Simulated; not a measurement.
**Worked example: the barrier**

An elementary step of CH$_{8}$F$_{2}$Si, closed shell (CH₆Si ([CH3][SiH3]) + HF + HF → SiH₃F ([F][SiH3]) + CH₄ + HF; bonds formed: Si1–F7, C2–H8, H6–F9; bonds broken: Si1–C2, H6–F7, H8–F9). “Start” is the structure reached by relaxing down from the saddle towards the reactants; PBE0-D4/def2-TZVP structures. The saddle:

```json
{"atom": "Si1", "x (Å)": "-0.7247", "y (Å)": "-0.5308", "z (Å)": "-0.7093"}
{"atom": "C2", "x (Å)": "-0.0353", "y (Å)": "0.0144", "z (Å)": "1.1714"}
{"atom": "H3", "x (Å)": "0.1968", "y (Å)": "-1.0920", "z (Å)": "-1.7140"}
{"atom": "H4", "x (Å)": "-1.2849", "y (Å)": "-1.7524", "z (Å)": "-0.0455"}
{"atom": "H5", "x (Å)": "-1.9345", "y (Å)": "0.2139", "z (Å)": "-1.1104"}
{"atom": "H6", "x (Å)": "1.1899", "y (Å)": "0.9974", "z (Å)": "-0.9505"}
{"atom": "F7", "x (Å)": "0.1695", "y (Å)": "1.2457", "z (Å)": "-1.2965"}
{"atom": "H8", "x (Å)": "0.9638", "y (Å)": "0.0617", "z (Å)": "0.3535"}
{"atom": "F9", "x (Å)": "2.0046", "y (Å)": "0.4564", "z (Å)": "-0.3036"}
{"atom": "H10", "x (Å)": "0.4933", "y (Å)": "0.8641", "z (Å)": "1.6199"}
{"atom": "H11", "x (Å)": "0.0317", "y (Å)": "-0.8658", "z (Å)": "1.8022"}
{"atom": "H12", "x (Å)": "-1.0702", "y (Å)": "0.3872", "z (Å)": "1.1828"}
```

Computed with an electronic-structure code (basis: def2-TZVPP and def2-QZVPP); correlated methods freeze the cores.

Energies in eV:

| quantity | saddle | start |
| --- | --- | --- |
| Hartree–Fock, triple zeta (X = 3) | -14431.64586 | -14434.48662 |
| Hartree–Fock, quadruple zeta (X = 4) | -14432.19563 | -14435.04117 |
| MP2 correlation, X = 3 | -24.58771 | -23.62063 |
| MP2 correlation, X = 4 | -26.59241 | -25.61241 |
| CCSD(T) correlation, X = 3 | -26.34039 | -25.46662 |

Work out the barrier at the basis limit: extrapolate Hartree–Fock as E(X) = E∞ + A exp(−7.88 √X) and the MP2 correlation as E(X) = E∞ + B X^−2.97 (the exponents that Neese and Valeev fitted for def2-TZVPP and QZVPP), then add CCSD(T) − MP2 in triple zeta.

Each step is linear, so take the differences first (saddle − start): Hartree–Fock 2.84076 (X = 3) and 2.84554 (X = 4); MP2 correlation -0.96708 and -0.98000; CCSD(T) correlation -0.87377.
Two points give E∞ = E(4) + w [E(4) − E(3)], with w = 1/(exp(7.88 (2 − √3)) − 1) = 0.1377 for Hartree–Fock and w = 1/((4/3)^2.97 − 1) = 0.7407 for the correlation.
Hartree–Fock: 2.84554 + 0.1377 × 0.00478 = 2.8462 eV.
MP2 correlation: -0.98000 + 0.7407 × (-0.01292) = -0.9896 eV.
CCSD(T) − MP2: -0.87377 − (-0.96708) = 0.0933 eV.
Sum: 2.8462 + (-0.9896) + 0.0933 = 1.9499 eV, or 44.97 kcal/mol. Plain CCSD(T) in triple zeta gives 1.9670 eV, so the larger basis shifts the result by -0.0171 eV.

The T1 diagnostic stays at or below 0.012.

Labels in which every atom is bracketed show which atoms are joined, not bond orders.

For scale, one of the runs: CCSD(T)/def2-TZVPP, 247 basis functions (an equivalent command: `dft run in.yaml --threads 4`). Time: 2.5 min of wall clock on 4 CPU threads; the host was shared. Peak host memory: 5.2 GiB.
